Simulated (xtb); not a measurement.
Here is a job for xtb.
```
$ xtb mol.xyz --gfn 2 --chrg 1 --opt vtight --json

# file mol.xyz
4

Br     2.21206261    -0.77673231     0.04242399
Ge    -0.00025855    -0.01742775    -0.03335831
Br    -1.71557716    -1.48716032     0.00205464
Br    -0.37640738     2.21571061    -0.02603220
```

Problem. What does this run give for the HOMO-LUMO gap, total energy at the end of the optimisation?

Solution. 
```yaml
HOMO-LUMO gap: 2.38 eV
total_energy_at_the_end_of_the_optimisation: -13.815902 Ha
```
